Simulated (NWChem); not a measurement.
|  | SMILES | formula | geometry optimised at |
|---|---|---|---|
| A | CC(=O)OBF | C2H4BFO2 | B3LYP/6-31G* (spherical d) |
| B | o1ccoc1=N | C3H3NO2 | B3LYP/6-31G* (spherical d) |
| C | [SiH2](C)C=O | C2H6OSi | PBE0/def2-SVP |
| D | C=CO[SiH3] | C2H6OSi | PBE0/def2-SVP |

Rank by dipole moment, lowest first, as NWChem gives it at PBE/def2-TZVP. Flexible species stand in one conformer each, which need not be the lowest.

D (1.00 D), C (1.67 D), A (2.73 D), B (3.59 D)
